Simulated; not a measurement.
The gradient vanishes at this geometry of H2N (charge +1).

```xyz
3

N     -0.0033     0.1747     0.0048
H     -0.9954    -0.1059     0.0037
H      0.9986    -0.0687    -0.0085
```
Charge +1, spin multiplicity 3.

Question: Minimum or saddle, according to frozen-core MP2/def2-TZVP, unrestricted?

Answer: Minimum. Vibrational wavenumbers (cm⁻¹): 807, 3280, 3540. No other multiplicity that converged ends lower. At this point <S²> of the reference = 2.02.
